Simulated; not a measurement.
Values are calculated unless marked as measured or tabulated.
Cf+, 97 electrons, occupied as [Rn] 5f10 7s1.

Code: a radial shooting solver on a logarithmic mesh with Libxc functionals. Model: scalar-relativistic Kohn-Sham, r2SCAN, spin-polarised, spherical densities, finite nucleus; open shells are filled with parallel spins first (spin-orbit coupling, left out, can overturn this in heavy ions); meta-GGA in the generalised Kohn-Sham scheme; Fermi nuclear charge, rms radius 5.84 fm (estimated from 0.836 A^(1/3) + 0.57 fm).

Energy parts (eV):
total: -895709.85
kinetic: 1082819.62
electron-nucleus: -2293972.37
Hartree: 329866.45
exchange-correlation: -14423.54

Orbitals (lengths in bohr, moments of r in powers of bohr; r(max) is where P^2 peaks; r(90%) holds 90 % of the orbital's charge):
[
 {"orbital": "1s up", "occ.": "1", "eigenvalue (eV)": "-135638.7", "r(90%)": "0.0231", "<1/r>": "138.0", "r(max)": "0.007210"},
 {"orbital": "1s down", "occ.": "1", "eigenvalue (eV)": "-135638.7", "r(90%)": "0.0231", "<1/r>": "138.0", "r(max)": "0.007210"},
 {"orbital": "2s up", "occ.": "1", "eigenvalue (eV)": "-26039.54", "r(90%)": "0.0815", "<1/r>": "32.60", "r(max)": "0.04368"},
 {"orbital": "2s down", "occ.": "1", "eigenvalue (eV)": "-26039.54", "r(90%)": "0.0815", "<1/r>": "32.60", "r(max)": "0.04368"},
 {"orbital": "2p up", "occ.": "3", "eigenvalue (eV)": "-21122.28", "r(90%)": "0.0809", "<1/r>": "26.21", "r(max)": "0.03806"},
 {"orbital": "2p down", "occ.": "3", "eigenvalue (eV)": "-21122.27", "r(90%)": "0.0809", "<1/r>": "26.21", "r(max)": "0.03806"},
 {"orbital": "3s up", "occ.": "1", "eigenvalue (eV)": "-6726.681", "r(90%)": "0.197", "<1/r>": "11.95", "r(max)": "0.1241"},
 {"orbital": "3s down", "occ.": "1", "eigenvalue (eV)": "-6725.939", "r(90%)": "0.197", "<1/r>": "11.95", "r(max)": "0.1241"},
 {"orbital": "3p up", "occ.": "3", "eigenvalue (eV)": "-5377.550", "r(90%)": "0.210", "<1/r>": "10.17", "r(max)": "0.1285"},
 {"orbital": "3p down", "occ.": "3", "eigenvalue (eV)": "-5376.763", "r(90%)": "0.210", "<1/r>": "10.17", "r(max)": "0.1285"},
 {"orbital": "3d up", "occ.": "5", "eigenvalue (eV)": "-4314.942", "r(90%)": "0.198", "<1/r>": "9.353", "r(max)": "0.1055"},
 {"orbital": "3d down", "occ.": "5", "eigenvalue (eV)": "-4314.340", "r(90%)": "0.198", "<1/r>": "9.353", "r(max)": "0.1055"},
 {"orbital": "4s up", "occ.": "1", "eigenvalue (eV)": "-1788.650", "r(90%)": "0.412", "<1/r>": "5.229", "r(max)": "0.2757"},
 {"orbital": "4s down", "occ.": "1", "eigenvalue (eV)": "-1788.305", "r(90%)": "0.413", "<1/r>": "5.228", "r(max)": "0.2757"},
 {"orbital": "4p up", "occ.": "3", "eigenvalue (eV)": "-1347.744", "r(90%)": "0.452", "<1/r>": "4.527", "r(max)": "0.2975"},
 {"orbital": "4p down", "occ.": "3", "eigenvalue (eV)": "-1347.533", "r(90%)": "0.452", "<1/r>": "4.526", "r(max)": "0.2975"},
 {"orbital": "4d up", "occ.": "5", "eigenvalue (eV)": "-941.0380", "r(90%)": "0.479", "<1/r>": "4.083", "r(max)": "0.3001"},
 {"orbital": "4d down", "occ.": "5", "eigenvalue (eV)": "-940.7662", "r(90%)": "0.479", "<1/r>": "4.082", "r(max)": "0.3002"},
 {"orbital": "4f up", "occ.": "7", "eigenvalue (eV)": "-525.3064", "r(90%)": "0.485", "<1/r>": "3.740", "r(max)": "0.2581"},
 {"orbital": "4f down", "occ.": "7", "eigenvalue (eV)": "-524.7009", "r(90%)": "0.485", "<1/r>": "3.740", "r(max)": "0.2582"},
 {"orbital": "5s up", "occ.": "1", "eigenvalue (eV)": "-413.7797", "r(90%)": "0.834", "<1/r>": "2.390", "r(max)": "0.5653"},
 {"orbital": "5s down", "occ.": "1", "eigenvalue (eV)": "-411.7659", "r(90%)": "0.832", "<1/r>": "2.398", "r(max)": "0.5644"},
 {"orbital": "5p up", "occ.": "3", "eigenvalue (eV)": "-274.5949", "r(90%)": "0.950", "<1/r>": "2.043", "r(max)": "0.6307"},
 {"orbital": "5p down", "occ.": "3", "eigenvalue (eV)": "-271.7966", "r(90%)": "0.947", "<1/r>": "2.051", "r(max)": "0.6294"},
 {"orbital": "5d up", "occ.": "5", "eigenvalue (eV)": "-136.9097", "r(90%)": "1.12", "<1/r>": "1.716", "r(max)": "0.7043"},
 {"orbital": "5d down", "occ.": "5", "eigenvalue (eV)": "-133.5547", "r(90%)": "1.12", "<1/r>": "1.721", "r(max)": "0.7025"},
 {"orbital": "5f up", "occ.": "7", "eigenvalue (eV)": "-11.9012", "r(90%)": "1.90", "<1/r>": "1.148", "r(max)": "0.8690"},
 {"orbital": "5f down", "occ.": "3", "eigenvalue (eV)": "-8.7987", "r(90%)": "1.99", "<1/r>": "1.126", "r(max)": "0.8703"},
 {"orbital": "6s up", "occ.": "1", "eigenvalue (eV)": "-65.0982", "r(90%)": "1.86", "<1/r>": "1.019", "r(max)": "1.189"},
 {"orbital": "6s down", "occ.": "1", "eigenvalue (eV)": "-62.5148", "r(90%)": "1.88", "<1/r>": "1.005", "r(max)": "1.195"},
 {"orbital": "6p up", "occ.": "3", "eigenvalue (eV)": "-32.3024", "r(90%)": "2.39", "<1/r>": "0.7864", "r(max)": "1.440"},
 {"orbital": "6p down", "occ.": "3", "eigenvalue (eV)": "-30.6003", "r(90%)": "2.41", "<1/r>": "0.7752", "r(max)": "1.453"},
 {"orbital": "7s up", "occ.": "1", "eigenvalue (eV)": "-9.8492", "r(90%)": "5.16", "<1/r>": "0.3465", "r(max)": "3.150"},
 {"orbital": "7s down", "occ.": "0", "eigenvalue (eV)": "-7.9358", "r(90%)": "5.47", "<1/r>": "0.3375", "r(max)": "3.209"}
]

The highest occupied level is 5f down at -8.799 eV. For comparison, the ionisation energy in NIST's Atomic Spectra Database is 12.0 eV (semi-empirical). In exact Kohn-Sham theory the highest level is minus the ionisation energy, but local and semilocal functionals leave it too shallow, through self-interaction and a potential that decays too fast; potentials with the right tail come closer. Spin moment in Bohr magnetons: 5. Summed over all electrons, <r^2> = 68.95 bohr^2, which gives a Langevin (diamagnetic) susceptibility term of -54.6 x 10^-6 cm^3/mol. The spin density at the nucleus is 271.7 e/bohr^3 (1s 1.3, 2s -1.0, 3s -26.3, 4s 34.4, 5s -100.4, 6s 90.5, 7s 273.3). The density falls to 0.001 e/bohr^3 at r = 4.43 bohr. The electron density at the nucleus is 1.149e+07 e/bohr^3 (large components only).

The run behind this took 0.33 s (wall time) on one thread (processor not recorded).
